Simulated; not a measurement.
Reactions of CH7B2N, SMILES `BCBN`.

Computed with an electronic-structure code on PBE0-D4/def2-TZVP structures; ΔE is electronic, products minus reactants. CCSD(T)/CBS adds triple-zeta CCSD(T) − MP2 to the extrapolated MP2 energy (def2 sets, frozen cores). This one scheme is used for every species. DFT in def2-TZVPP. B3LYP here is the variant with VWN-RPA as its local correlation; programs differ in this. For Se outer-core shells are correlated without core-valence functions, which leaves a few kJ/mol of doubt a bond. Scalar relativity is left out up to krypton. One conformer a species, not always the lowest.

```tsv
reaction	HF/CBS(def2) (eV)	B3LYP-D4 (eV)	MP2/CBS(def2) (eV)	ωB97M-V (eV)	CCSD(T)/CBS(def2) (eV)
`BCBN` → `BN(B)C`	-0.21	-0.09	-0.07	-0.04	-0.08
`BCBN` + `[SiH3]C[Se][SiH3]` → `NB[Se][SiH3]` + `BCC[SiH3]`	-0.38	-0.34	-0.42	-0.35	-0.39
`BCBN` + H₂O → `BCBO` + NH₃	-0.12	-0.03	0.01	-0.04	-0.01
`BCBN` + `[SiH3]CS` → `BCSC[SiH3]` + `BN`	0.62	0.61	0.61	0.64	0.63
`BCBN` + `CS[SiH2]O` → `BO[SiH2]SC` + `CBN`	-1.37	-1.28	-1.21	-1.22	-1.23
`BCBN` + `[AlH2][SH]` → `B[S][AlH2]` + `CBN`	-0.66	-0.68	-0.71	-0.65	-0.69
`BCBN` + `CC` → `BCBCC` + NH₃	1.47	1.49	1.43	1.45	1.42
`BCBN` + H₂ → `BCB` + NH₃	1.02	1.30	1.30	1.29	1.25
`BCBN` + NH₃ → `NBCN` + BH₃	1.03	1.21	1.30	1.24	1.25
`BCBN` + H₂S → `NBS` + `BC`	-0.60	-0.55	-0.55	-0.52	-0.52
```

Largest T1 diagnostic: 0.014, for `B[S][AlH2]`.

Wall times of runs on species here (2 to 15 atoms): PBE0-D4/def2-TZVPP single point (25 runs), 0.05 to 6 s each on 2 to 4 threads; PBE0-D4/def2-TZVP vibrational analysis (19 runs), 0.15 s to 3 min each on 2 threads. They ran on various AMD EPYC, Arm Neoverse and Intel Xeon processors (where recorded). Some hosts were shared, and the program was a development build.
